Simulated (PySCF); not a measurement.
A calculated (UHF, PySCF 2.14, x2c-TZVPPall, the spin-free X2C one-electron Hamiltonian (Gaussian nucleus)) atom or ion has these occupied shells.

| shell | electrons | orbital energy (eV) | rms radius, mean of both spins (bohr) |
| --- | --- | --- | --- |
| 1s α | 1 | -93655.7 | 0.0175 |
| 1s β | 1 | -93655.6 | 0.0175 |
| 2s α | 1 | -17086.2 | 0.0706 |
| 2s β | 1 | -17086.2 | 0.0706 |
| 2p α | 3 | -14659.0 | 0.0654 |
| 2p β | 3 | -14659.0 | 0.0654 |
| 3s α | 1 | -4243.5 | 0.180 |
| 3s β | 1 | -4243.4 | 0.180 |
| 3p α | 3 | -3539.1 | 0.183 |
| 3p β | 3 | -3539.0 | 0.183 |
| 3d α | 5 | -2802.0 | 0.168 |
| 3d β | 5 | -2802.0 | 0.168 |
| 4s α | 1 | -1050.0 | 0.393 |
| 4s β | 1 | -1049.9 | 0.393 |
| 4p α | 3 | -814.39 | 0.419 |
| 4p β | 3 | -814.30 | 0.419 |
| 4d α | 5 | -534.80 | 0.444 |
| 4d β | 5 | -534.76 | 0.444 |
| 4f α | 7 | -230.06 | 0.466 |
| 4f β | 7 | -230.02 | 0.466 |
| 5s α | 1 | -226.20 | 0.865 |
| 5s β | 1 | -225.98 | 0.865 |
| 5p α | 3 | -156.20 | 0.980 |
| 5p β | 3 | -156.00 | 0.980 |
| 5d α | 5 | -71.643 | 1.24 |
| 5d β | 5 | -71.427 | 1.24 |
| 6s α | 1 | -48.578 | 2.08 |
| 6s β | 1 | -46.177 | 2.08 |
| 6p α | 1 | -34.592 | 2.52 |

Problem. Name the element and its charge.

Solution. Po³⁺ (polonium, charge +3), in [Xe] 4f14 5d10 6s2 6p1, 2P determinant.
